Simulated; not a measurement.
# A small benchmark: atomisation enthalpy at 298 K

6 molecules holding an element past argon; the atomisation enthalpy at 298 K in kJ/mol, computed less measured. Shapes, held fixed at every level: PBE0-D4/def2-TZVP. Thermal terms are harmonic and unscaled (PBE0-D4/def2-TZVP); the spin-orbit lowering of the free atoms is taken from their spectra. Programs: an electronic-structure code. Measured values: Active Thermochemical Tables, CRC Handbook of Chemistry and Physics, NIST-JANAF tables.

Levels: A = B2PLYP/def2-TZVPP; B = CCSD(T)/def2-SVP; C = CCSD/def2-TZVPP.

```tsv
molecule	from tabulated heats	A	B	C
HOI (hypoiodous acid)	635	-27	-116	-67
BBr2F (dibromofluoroborane)	1388	-23	-75	-81
CHI3 (iodoform)	1004	-10	-109	-66
GeF4 (tetrafluorogermane)	1880	-10	-133	-64
C2H3IO (acetyl iodide)	2570	-28	-144	-143
C3H7I (2-iodopropane)	3824	-52	-178	-144
```

Question: Sum up the errors.

Answer: 
```csv
level,kind,mean error,mean absolute error,worst case
B2PLYP/def2-TZVPP,double hybrid,-25.0,25.0,C3H7I
CCSD(T)/def2-SVP,coupled cluster or CI,-125.8,125.8,C3H7I
CCSD/def2-TZVPP,coupled cluster or CI,-94.2,94.2,C3H7I
```

On this set B2PLYP/def2-TZVPP has the smallest mean absolute error and CCSD(T)/def2-SVP the largest. B2PLYP/def2-TZVPP is too low in 6 of 6; CCSD(T)/def2-SVP is too low in 6 of 6; CCSD/def2-TZVPP is too low in 6 of 6. The heats of GeF4, C2H3IO, C3H7I come from older tables and can be uncertain by 10 kJ/mol or more. The molecules' own spin-orbit binding is left out, so errors for heavy halides read too negative. The tabulated values of BBr2F, CHI3 are in doubt (older tables, estimates, or at odds with other calculations) and kept here. Over the 4 molecules whose values aren't doubted the mean absolute errors are A 29.2; B 142.8; C 104.5. Correlated wave functions converge slowly with the basis. CCSD also lacks the triples, which bind further. For atoms past krypton def2 sets carry core potentials with scalar relativity. Relativity is left out for Br, Ge. Outer-core shells of Br, Ge, I are correlated in most correlated rows, in sets that cover them unevenly. The set is small.

Timing: 24 timed runs behind this (inputs of 3 to 11 atoms) took 0.4 s to 4.3 min of wall time each (median 5.8 s), on 4 threads of various Arm Neoverse and Intel Xeon processors. Among them: CCSD(T)/def2-SVP single point (6 runs), 0.4 to 9.5 s each; PBE0-D4/def2-TZVP vibrational analysis (6 runs), 5 s to 2 min each; CCSD(T)/def2-TZVPP single point (6 runs), 1.9 s to 4.3 min each. Launch command: `dft run in.yaml --threads 4 --pin off --events-out ev --progress --plain --max-ram 10444MiB`. Each time covers all that its run computed. The hosts were shared with other jobs. The program was a development build.
